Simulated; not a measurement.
Species: Cr2+. Configuration: [Ar] 3d4.

Calculated with a radial shooting solver on a logarithmic mesh with Libxc functionals: scalar-relativistic Kohn-Sham, r2SCAN, spin-polarised, spherical densities, finite nucleus; open shells are filled with parallel spins first; meta-GGA in the generalised Kohn-Sham scheme; Fermi nuclear charge, rms radius 3.6452 fm.

Energy parts (eV):
| part | energy |
|---|---|
| total | -28573.325 |
| kinetic | 28864.904 |
| electron-nucleus | -67733.568 |
| Hartree | 11614.971 |
| exchange-correlation | -1319.632 |

Orbitals (lengths in bohr, moments of r in powers of bohr; r(max) is where P^2 peaks):
| orbital | occ. | eigenvalue (eV) | r(max) |
|---|---|---|---|
| 1s down | 1 | -5923.671 | 0.04161 |
| 1s up | 1 | -5923.629 | 0.04161 |
| 2s up | 1 | -696.9433 | 0.2433 |
| 2s down | 1 | -694.9367 | 0.2430 |
| 2p up | 3 | -587.5663 | 0.1979 |
| 2p down | 3 | -586.0342 | 0.1977 |
| 3s up | 1 | -99.5942 | 0.7755 |
| 3s down | 1 | -94.2903 | 0.7765 |
| 3p up | 3 | -69.7097 | 0.7969 |
| 3p down | 3 | -64.4045 | 0.7989 |
| 3d up | 4 | -24.3071 | 0.8204 |
| 3d down | 0 | -18.9501 | 0.8304 |

The highest occupied level is 3d up at -24.307 eV. The spin density at the nucleus is -0.986 e/bohr^3 (1s 0.033, 2s -2.028, 3s 1.009). The density falls to 0.001 e/bohr^3 at r = 3.07 bohr. For comparison, the ionisation energy in NIST's Atomic Spectra Database is 30.96 eV (measured). In exact Kohn-Sham theory the highest level is minus the ionisation energy, but local and semilocal functionals leave it too shallow, through self-interaction and a potential that decays too fast; potentials with the right tail come closer. Summed over all electrons, <r^2> = 16.39 bohr^2, which gives a Langevin (diamagnetic) susceptibility term of -13 x 10^-6 cm^3/mol. Spin moment in Bohr magnetons: 4.

Cost: the run behind this needed 0.17 s of wall time on one thread of Arm Neoverse N1. The host was shared with other jobs, which can slow a run.
